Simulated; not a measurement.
Q: Neutral roentgenium, configuration [Rn] 5f14 6d10 7p1 (a chosen configuration; the ground configuration is not known). All-electron calculation, Dirac Kohn-Sham, Wu-Cohen GGA, spin-unpolarised, spherical densities, point nucleus; open shells fill j = l - 1/2 first. Program: a radial shooting solver on a logarithmic mesh with Libxc functionals.

Spin-orbit splittings of the eigenvalues, e(l+1/2) - e(l-1/2), with zeta = 2 splitting/(2l+1) and mean radii in bohr:

shell  occ.  splitting (eV)  zeta (eV)  <r> j=l-1/2  <r> j=l+1/2
2p        6           10360       6904      0.03180      0.04509
3p        6            2500       1667       0.1002       0.1239
3d       10           429.2      171.7       0.1056       0.1121
4p        6           709.3      472.9       0.2282       0.2716
4d       10               ?          ?       0.2631       0.2746
4f       14           33.64      9.612       0.2540       0.2594
5p        6           201.4      134.2       0.4694       0.5553
5d       10           28.45      11.38       0.5889       0.6148
5f       14           5.819      1.663       0.7237       0.7415
6p        6           40.27      26.85        1.022        1.266
6d       10           2.772      1.109        1.745        1.914
7p        1           2.107      1.405        3.378        5.240

Estimate the 4d splitting.

A: 114.9 eV (zeta = 45.94 eV).

Time and hardware: the calculation behind this took 0.35 s of wall time on one thread (processor not recorded).
